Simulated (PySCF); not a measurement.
# Löwdin shares of the frontier orbitals

Compound: cis-Mo(NH3)2(CO)4, C₄H₆MoN₂O₄ (singlet state).
Cartesian coordinates in Å at the PBE0-D3(BJ)/def2-SVP level; atoms count from 1:
```xyz
17
C4H6MoN2O4 angstrom
Mo    -0.3028    0.0008   -0.3039
N     -0.2074   -0.0033    2.0327
H     -1.1206   -0.3263    2.3501
H     -0.0689    0.9174    2.4467
H      0.4789   -0.6299    2.4528
C     -0.3016   -0.0065   -2.2570
O     -0.2994   -0.0105   -3.4156
N      2.0309   -0.0055   -0.1701
H      2.3685    0.4170   -1.0344
H      2.4367   -0.9392   -0.1297
H      2.4421    0.5344    0.5913
C     -2.2554    0.0178   -0.3388
O     -3.4140    0.0268   -0.3578
C     -0.3750    2.0261   -0.3975
O     -0.4900    3.1659   -0.5177
C     -0.4103   -2.0236   -0.3855
O     -0.5402   -3.1621   -0.5054
```

Computed, not measured: TDDFT PBE0/def2-SVPD, vertical, gas phase, core orbitals frozen in the response, def2 core potentials past Kr in PySCF 2.14.0, density-fitted response routines. Spin–orbit coupling is left out.

Frontier orbitals with the atoms that hold most of them (Löwdin shares over 4%, at most four atoms; ? is withheld):

```csv
orbital,ε (eV),atoms
HOMO-3,-10.06,"N2 25%, N8 25%, Mo1 9%, C12 8%"
HOMO-2,-5.82,"Mo1 51%, C14 8%, C16 8%, O17 6%"
HOMO-1,-5.81,"Mo1 51%, C16 8%, C14 8%, O15 6%"
HOMO,-5.46,?
LUMO,-1.37,?
LUMO+1,-1.27,"Mo1 18%, C16 16%, C14 16%, O17 12%"
LUMO+2,-0.36,"C16 15%, C14 15%, Mo1 13%, O17 9%"
```

Question: Give the leading atoms of the HOMO.

Answer: Mo1 (bonded to 4 C and 2 N) 54%; C12 (bonded to Mo and O) 10%; C6 (bonded to Mo and O) 10%; O13 (bonded to C) 10%. By element: molybdenum 54%, carbon 21% or more, oxygen 10% or more.

Question: Give the leading atoms of the LUMO.

Answer: Mo1 (bonded to 4 C and 2 N) 24%; C16 (bonded to Mo and O) 11%; C14 (bonded to Mo and O) 11%; O15 (bonded to C) 9%. By element: molybdenum 24%, carbon 22% or more, oxygen 9% or more.

Question: The HOMO–LUMO gap is 4.09 eV. Where does the response calculation put the lowest singlet, and from which orbitals?

Answer: S1 is at 2.90 eV (f = 0.013), 1.19 eV below the gap, made of HOMO→LUMO+1 (97%). Its leading pair isn't HOMO and LUMO; the energies of that pair differ by 4.19 eV. 

Question: One configuration dominates each of S1 and S2. Which, and how do the shares of the two leading atoms of either orbital change from the occupied to the empty one?

Answer: 
- S1 (2.90 eV, f 0.013), HOMO→LUMO+1 (97%): Mo1 54% → 18%, C12 10% → at most 12%, C16 at most 10% → 16%; the Löwdin share of molybdenum is 54% in HOMO and 18% in LUMO+1
- S2 (2.92 eV, f 0.0003), HOMO→LUMO (95%): Mo1 54% → 24%, C12 10% → at most 9%, C16 at most 10% → 11%; the Löwdin share of molybdenum is 54% in HOMO and 24% in LUMO

Orbitals of the list HOMO-3 to LUMO+2 that lie within 0.01 eV of each other are written together with a slash and their weights summed (≥ marks a lower bound); for degenerate orbitals outside that list single weights are arbitrary.

The run took 4.8 min of wall time (with the writing of density and orbital grids) on one thread, Intel Xeon at 2.50 GHz (x86_64), no GPU, shared host, and the process peaked at 1.5 GiB of memory.
